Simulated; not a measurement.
Molecular dynamics of C₂H₁₁GaSi

Input file:

```yaml
crystal:
  periodic: [false, false, false]
  atoms:
    - { symbol: Ga, position_ang: [-0.150975, -0.17868, -0.13061] }
    - { symbol: H, position_ang: [-0.082461, 0.471991, 1.473428] }
    - { symbol: C, position_ang: [1.55259, 0.282131, -1.045982] }
    - { symbol: H, position_ang: [1.746886, -0.506254, -1.803337] }
    - { symbol: H, position_ang: [1.348226, 1.212846, -1.617651] }
    - { symbol: C, position_ang: [2.75472, 0.464543, -0.1153] }
    - { symbol: H, position_ang: [2.981721, -0.458519, 0.457478] }
    - { symbol: H, position_ang: [3.67309, 0.726984, -0.68294] }
    - { symbol: H, position_ang: [2.585017, 1.272948, 0.625231] }
    - { symbol: H, position_ang: [-1.676891, -0.324379, -0.438966] }
    - { symbol: Si, position_ang: [0.316591, -2.519717, 1.036411] }
    - { symbol: H, position_ang: [0.179939, -3.358441, -0.212298] }
    - { symbol: H, position_ang: [1.708472, -2.739665, 1.571861] }
    - { symbol: H, position_ang: [-0.671492, -3.052154, 2.04192] }
    - { symbol: H, position_ang: [0.10067, -0.679534, 1.495155] }
basis:
  gaussian: { orbitals: def2-SVP }
hamiltonian:
  xc: pbe
md:
  timestep: 0.5
  n_steps: 200
  ensemble: nve
  temperature: 300.0
  initial_velocities: maxwell_boltzmann
  seed: 7478
```

Run as:

```bash
$ dft run input.yaml --threads 4 --pin off --max-ram 5120MiB --backend cpu --events-out ev --progress --plain --runs-dir out
```

It starts at the highest image of a converged band. Of that band: The profile has 2 maxima (images 2, 5) with wells between them (image 3): this band takes more than one step, which may be the mechanism or a detour left from its start path. A vibrational analysis at the climbing image gives one clearly imaginary mode, 1039i cm⁻¹: a first-order saddle point.

Output, in part (one step line in 3, the closing report, with atoms numbered from 0):

```
md step     0: t =     0.00 fs  T =   300.0 K  F+E_penalty+E_count = -62480.49722369 eV  E_kin = 0.504114 eV  conserved = -62479.99310970 eV  (29 SCF iters)
md step     3: t =     1.50 fs  T =   274.2 K  F+E_penalty+E_count = -62480.45349557 eV  E_kin = 0.460704 eV  conserved = -62479.99279160 eV  (31 SCF iters)
md step     6: t =     3.00 fs  T =   219.2 K  F+E_penalty+E_count = -62480.36059712 eV  E_kin = 0.368271 eV  conserved = -62479.99232656 eV  (31 SCF iters)
md step     9: t =     4.50 fs  T =   171.4 K  F+E_penalty+E_count = -62480.28009358 eV  E_kin = 0.287941 eV  conserved = -62479.99215252 eV  (31 SCF iters)
md step    12: t =     6.00 fs  T =   147.1 K  F+E_penalty+E_count = -62480.23927525 eV  E_kin = 0.247117 eV  conserved = -62479.99215820 eV  (31 SCF iters)
md step    15: t =     7.50 fs  T =   146.9 K  F+E_penalty+E_count = -62480.23900206 eV  E_kin = 0.246776 eV  conserved = -62479.99222618 eV  (31 SCF iters)
md step    18: t =     9.00 fs  T =   164.9 K  F+E_penalty+E_count = -62480.26951847 eV  E_kin = 0.277174 eV  conserved = -62479.99234401 eV  (30 SCF iters)
md step    21: t =    10.50 fs  T =   192.3 K  F+E_penalty+E_count = -62480.31547282 eV  E_kin = 0.323105 eV  conserved = -62479.99236773 eV  (31 SCF iters)
md step    24: t =    12.00 fs  T =   227.1 K  F+E_penalty+E_count = -62480.37386743 eV  E_kin = 0.381600 eV  conserved = -62479.99226757 eV  (31 SCF iters)
md step    27: t =    13.50 fs  T =   274.6 K  F+E_penalty+E_count = -62480.45390908 eV  E_kin = 0.461470 eV  conserved = -62479.99243900 eV  (31 SCF iters)
md step    30: t =    15.00 fs  T =   321.8 K  F+E_penalty+E_count = -62480.53365230 eV  E_kin = 0.540819 eV  conserved = -62479.99283343 eV  (31 SCF iters)
md step    33: t =    16.50 fs  T =   345.3 K  F+E_penalty+E_count = -62480.57291717 eV  E_kin = 0.580245 eV  conserved = -62479.99267200 eV  (30 SCF iters)
md step    36: t =    18.00 fs  T =   358.5 K  F+E_penalty+E_count = -62480.59484998 eV  E_kin = 0.602471 eV  conserved = -62479.99237862 eV  (31 SCF iters)
md step    39: t =    19.50 fs  T =   381.7 K  F+E_penalty+E_count = -62480.63388351 eV  E_kin = 0.641326 eV  conserved = -62479.99255706 eV  (31 SCF iters)
md step    42: t =    21.00 fs  T =   406.8 K  F+E_penalty+E_count = -62480.67594932 eV  E_kin = 0.683514 eV  conserved = -62479.99243563 eV  (31 SCF iters)
md step    45: t =    22.50 fs  T =   440.5 K  F+E_penalty+E_count = -62480.73257915 eV  E_kin = 0.740210 eV  conserved = -62479.99236877 eV  (31 SCF iters)
md step    48: t =    24.00 fs  T =   484.4 K  F+E_penalty+E_count = -62480.80680758 eV  E_kin = 0.813997 eV  conserved = -62479.99281096 eV  (31 SCF iters)
md step    51: t =    25.50 fs  T =   511.4 K  F+E_penalty+E_count = -62480.85202061 eV  E_kin = 0.859341 eV  conserved = -62479.99267918 eV  (31 SCF iters)
md step    54: t =    27.00 fs  T =   529.5 K  F+E_penalty+E_count = -62480.88233972 eV  E_kin = 0.889716 eV  conserved = -62479.99262405 eV  (31 SCF iters)
md step    57: t =    28.50 fs  T =   539.8 K  F+E_penalty+E_count = -62480.90000853 eV  E_kin = 0.907111 eV  conserved = -62479.99289728 eV  (31 SCF iters)
md step    60: t =    30.00 fs  T =   529.1 K  F+E_penalty+E_count = -62480.88137862 eV  E_kin = 0.889033 eV  conserved = -62479.99234546 eV  (31 SCF iters)
md step    63: t =    31.50 fs  T =   527.3 K  F+E_penalty+E_count = -62480.87870111 eV  E_kin = 0.886014 eV  conserved = -62479.99268668 eV  (31 SCF iters)
md step    66: t =    33.00 fs  T =   514.3 K  F+E_penalty+E_count = -62480.85705363 eV  E_kin = 0.864240 eV  conserved = -62479.99281322 eV  (31 SCF iters)
md step    69: t =    34.50 fs  T =   491.6 K  F+E_penalty+E_count = -62480.81798544 eV  E_kin = 0.826066 eV  conserved = -62479.99191941 eV  (30 SCF iters)
md step    72: t =    36.00 fs  T =   507.2 K  F+E_penalty+E_count = -62480.84490740 eV  E_kin = 0.852237 eV  conserved = -62479.99267014 eV  (31 SCF iters)
md step    75: t =    37.50 fs  T =   524.4 K  F+E_penalty+E_count = -62480.87376248 eV  E_kin = 0.881254 eV  conserved = -62479.99250884 eV  (31 SCF iters)
md step    78: t =    39.00 fs  T =   542.9 K  F+E_penalty+E_count = -62480.90490890 eV  E_kin = 0.912294 eV  conserved = -62479.99261511 eV  (30 SCF iters)
md step    81: t =    40.50 fs  T =   552.9 K  F+E_penalty+E_count = -62480.92208861 eV  E_kin = 0.929024 eV  conserved = -62479.99306414 eV  (31 SCF iters)
md step    84: t =    42.00 fs  T =   533.5 K  F+E_penalty+E_count = -62480.88881198 eV  E_kin = 0.896483 eV  conserved = -62479.99232918 eV  (30 SCF iters)
md step    87: t =    43.50 fs  T =   519.9 K  F+E_penalty+E_count = -62480.86667363 eV  E_kin = 0.873713 eV  conserved = -62479.99296097 eV  (30 SCF iters)
md step    90: t =    45.00 fs  T =   484.8 K  F+E_penalty+E_count = -62480.80715782 eV  E_kin = 0.814578 eV  conserved = -62479.99257955 eV  (30 SCF iters)
md step    93: t =    46.50 fs  T =   446.9 K  F+E_penalty+E_count = -62480.74321774 eV  E_kin = 0.751005 eV  conserved = -62479.99221294 eV  (31 SCF iters)
md step    96: t =    48.00 fs  T =   429.4 K  F+E_penalty+E_count = -62480.71443253 eV  E_kin = 0.721622 eV  conserved = -62479.99281095 eV  (31 SCF iters)
md step    99: t =    49.50 fs  T =   403.8 K  F+E_penalty+E_count = -62480.67060552 eV  E_kin = 0.678531 eV  conserved = -62479.99207437 eV  (29 SCF iters)
md step   102: t =    51.00 fs  T =   409.9 K  F+E_penalty+E_count = -62480.68108447 eV  E_kin = 0.688777 eV  conserved = -62479.99230780 eV  (30 SCF iters)
md step   105: t =    52.50 fs  T =   440.6 K  F+E_penalty+E_count = -62480.73294492 eV  E_kin = 0.740424 eV  conserved = -62479.99252112 eV  (30 SCF iters)
md step   108: t =    54.00 fs  T =   476.9 K  F+E_penalty+E_count = -62480.79386713 eV  E_kin = 0.801410 eV  conserved = -62479.99245716 eV  (32 SCF iters)
md step   111: t =    55.50 fs  T =   515.1 K  F+E_penalty+E_count = -62480.85862033 eV  E_kin = 0.865482 eV  conserved = -62479.99313783 eV  (31 SCF iters)
md step   114: t =    57.00 fs  T =   515.2 K  F+E_penalty+E_count = -62480.85830956 eV  E_kin = 0.865727 eV  conserved = -62479.99258251 eV  (30 SCF iters)
md step   117: t =    58.50 fs  T =   509.6 K  F+E_penalty+E_count = -62480.84890427 eV  E_kin = 0.856359 eV  conserved = -62479.99254490 eV  (29 SCF iters)
md step   120: t =    60.00 fs  T =   503.1 K  F+E_penalty+E_count = -62480.83832256 eV  E_kin = 0.845427 eV  conserved = -62479.99289584 eV  (30 SCF iters)
md step   123: t =    61.50 fs  T =   477.3 K  F+E_penalty+E_count = -62480.79425607 eV  E_kin = 0.802020 eV  conserved = -62479.99223647 eV  (32 SCF iters)
md step   126: t =    63.00 fs  T =   469.8 K  F+E_penalty+E_count = -62480.78202860 eV  E_kin = 0.789435 eV  conserved = -62479.99259366 eV  (32 SCF iters)
md step   129: t =    64.50 fs  T =   462.8 K  F+E_penalty+E_count = -62480.77013918 eV  E_kin = 0.777616 eV  conserved = -62479.99252328 eV  (32 SCF iters)
md step   132: t =    66.00 fs  T =   463.0 K  F+E_penalty+E_count = -62480.77019285 eV  E_kin = 0.777977 eV  conserved = -62479.99221623 eV  (30 SCF iters)
md step   135: t =    67.50 fs  T =   483.3 K  F+E_penalty+E_count = -62480.80484938 eV  E_kin = 0.812044 eV  conserved = -62479.99280520 eV  (31 SCF iters)
md step   138: t =    69.00 fs  T =   492.5 K  F+E_penalty+E_count = -62480.82004340 eV  E_kin = 0.827652 eV  conserved = -62479.99239155 eV  (30 SCF iters)
md step   141: t =    70.50 fs  T =   507.5 K  F+E_penalty+E_count = -62480.84572454 eV  E_kin = 0.852849 eV  conserved = -62479.99287539 eV  (31 SCF iters)
md step   144: t =    72.00 fs  T =   498.3 K  F+E_penalty+E_count = -62480.83019953 eV  E_kin = 0.837252 eV  conserved = -62479.99294796 eV  (31 SCF iters)
md step   147: t =    73.50 fs  T =   467.7 K  F+E_penalty+E_count = -62480.77799896 eV  E_kin = 0.785967 eV  conserved = -62479.99203175 eV  (31 SCF iters)
md step   150: t =    75.00 fs  T =   466.0 K  F+E_penalty+E_count = -62480.77574859 eV  E_kin = 0.783057 eV  conserved = -62479.99269123 eV  (30 SCF iters)
md step   153: t =    76.50 fs  T =   465.2 K  F+E_penalty+E_count = -62480.77406626 eV  E_kin = 0.781769 eV  conserved = -62479.99229700 eV  (30 SCF iters)
md step   156: t =    78.00 fs  T =   483.0 K  F+E_penalty+E_count = -62480.80390044 eV  E_kin = 0.811556 eV  conserved = -62479.99234435 eV  (29 SCF iters)
md step   159: t =    79.50 fs  T =   516.1 K  F+E_penalty+E_count = -62480.85994209 eV  E_kin = 0.867181 eV  conserved = -62479.99276085 eV  (31 SCF iters)
md step   162: t =    81.00 fs  T =   545.2 K  F+E_penalty+E_count = -62480.90827071 eV  E_kin = 0.916096 eV  conserved = -62479.99217452 eV  (31 SCF iters)
md step   165: t =    82.50 fs  T =   593.7 K  F+E_penalty+E_count = -62480.99056794 eV  E_kin = 0.997597 eV  conserved = -62479.99297076 eV  (31 SCF iters)
md step   168: t =    84.00 fs  T =   621.8 K  F+E_penalty+E_count = -62481.03748512 eV  E_kin = 1.044793 eV  conserved = -62479.99269162 eV  (30 SCF iters)
md step   171: t =    85.50 fs  T =   637.5 K  F+E_penalty+E_count = -62481.06386529 eV  E_kin = 1.071163 eV  conserved = -62479.99270255 eV  (29 SCF iters)
md step   174: t =    87.00 fs  T =   636.7 K  F+E_penalty+E_count = -62481.06318595 eV  E_kin = 1.069816 eV  conserved = -62479.99337033 eV  (29 SCF iters)
md step   177: t =    88.50 fs  T =   585.0 K  F+E_penalty+E_count = -62480.97550183 eV  E_kin = 0.983102 eV  conserved = -62479.99239940 eV  (29 SCF iters)
md step   180: t =    90.00 fs  T =   537.5 K  F+E_penalty+E_count = -62480.89574017 eV  E_kin = 0.903250 eV  conserved = -62479.99248990 eV  (30 SCF iters)
md step   183: t =    91.50 fs  T =   502.8 K  F+E_penalty+E_count = -62480.83717844 eV  E_kin = 0.844836 eV  conserved = -62479.99234236 eV  (31 SCF iters)
md step   186: t =    93.00 fs  T =   488.6 K  F+E_penalty+E_count = -62480.81317719 eV  E_kin = 0.821082 eV  conserved = -62479.99209479 eV  (31 SCF iters)
md step   189: t =    94.50 fs  T =   507.5 K  F+E_penalty+E_count = -62480.84549190 eV  E_kin = 0.852758 eV  conserved = -62479.99273368 eV  (31 SCF iters)
md step   192: t =    96.00 fs  T =   523.1 K  F+E_penalty+E_count = -62480.87128830 eV  E_kin = 0.878976 eV  conserved = -62479.99231187 eV  (30 SCF iters)
md step   195: t =    97.50 fs  T =   553.5 K  F+E_penalty+E_count = -62480.92286991 eV  E_kin = 0.930167 eV  conserved = -62479.99270304 eV  (31 SCF iters)
md step   198: t =    99.00 fs  T =   574.8 K  F+E_penalty+E_count = -62480.95897030 eV  E_kin = 0.965928 eV  conserved = -62479.99304197 eV  (30 SCF iters)
md step   200: t =   100.00 fs  T =   568.2 K  F+E_penalty+E_count = -62480.94741193 eV  E_kin = 0.954853 eV  conserved = -62479.99255933 eV  (30 SCF iters)
Total energy: -62480.94746382 eV, -2296.1324681882 hartree
Atom 0 at    -0.130315    -0.355813    -0.170460 Å, force     0.570947    -0.449248    -0.075471 eV/Å
Atom 1 at     0.736375     4.084854     3.713295 Å, force    -0.172418     0.305793     0.922570 eV/Å
Atom 2 at     1.484988     0.525330    -0.884472 Å, force     0.168716    -0.429999    -0.461756 eV/Å
Atom 3 at     1.617115    -0.121192    -1.796315 Å, force    -0.304932     0.229099    -0.098895 eV/Å
Atom 4 at     1.210302     1.517139    -1.262373 Å, force     0.091524     0.485699    -0.127924 eV/Å
Atom 5 at     2.817010     0.449754    -0.156219 Å, force     0.036143     0.352869     0.594012 eV/Å
Atom 6 at     3.093409    -0.612790    -0.018570 Å, force     0.153498    -0.060308     0.134189 eV/Å
Atom 7 at     3.651166     0.943044    -0.713907 Å, force    -0.179967    -0.077237     0.137437 eV/Å
Atom 8 at     2.757699     0.909834     0.865933 Å, force     0.188240    -0.103958    -0.341150 eV/Å
Atom 9 at    -1.482165     0.013560    -0.911479 Å, force    -0.184514    -0.004310     0.255207 eV/Å
Atom 10 at     0.242322    -2.517081     0.927474 Å, force    -1.301718     0.249404    -0.565385 eV/Å
Atom 11 at    -0.427537    -3.254990    -0.258533 Å, force     0.269511    -0.058811     0.431765 eV/Å
Atom 12 at     1.601191    -3.133163     1.105521 Å, force    -0.011315     0.115856     0.223386 eV/Å
Atom 13 at    -0.756335    -2.654901     2.079361 Å, force     0.503368    -0.248710    -0.104623 eV/Å
Atom 14 at     0.595510     4.331564     4.461665 Å, force     0.172917    -0.306138    -0.923365 eV/Å
Dipole moment:     0.126396     0.167584     0.041974 e Å
```

The run went to its last step. The conserved energy stayed within 0.082 meV per atom of its start (net change 0.037 meV per atom), so the integration is sound. The kinetic energy rose, since the run started high on the potential surface and went downhill. It ends in pieces (C2H9GaSi + H2), so much of that is their flight and rotation, not heat. A run of 0.1 ps of so small a system gives no equilibrium averages. The orbitals stay closed-shell, which can raise the energy where a bond breaks towards radicals; this wasn't checked here.

Between its relaxed ends the band would form Ga1–Si11, H2–H15 and break Ga1–H2, Si11–H15. These pairs go: Ga1–Si11 2.66 → 2.45 Å, H2–H15 1.17 → 0.80 Å, Ga1–H2 1.73 → 5.96 Å, Si11–H15 1.91 → 7.71 Å. In the last frame they stand as after the step (other bonds may differ from the relaxed reactants and products). Also parted: Ga1–H15 1.72 → 6.63 Å. It ends as C2H9GaSi + H2. Pairs count as bonded within 1.25 times the sum of covalent radii (0.12 Å more for H–H).

Last frame:

```xyz
15
Properties=species:S:1:pos:R:3
Ga -0.130 -0.356 -0.171
H 0.736 4.085 3.713
C 1.485 0.525 -0.884
H 1.617 -0.121 -1.796
H 1.210 1.517 -1.262
C 2.817 0.450 -0.156
H 3.093 -0.613 -0.019
H 3.651 0.943 -0.714
H 2.758 0.910 0.866
H -1.482 0.014 -0.911
Si 0.242 -2.517 0.927
H -0.427 -3.255 -0.259
H 1.601 -3.133 1.105
H -0.756 -2.655 2.079
H 0.596 4.332 4.462
```

Time of the run: 3.6 min on 4 threads of AMD EPYC 9B14 (Zen 4), on a shared host, peak memory 0.22 GiB.
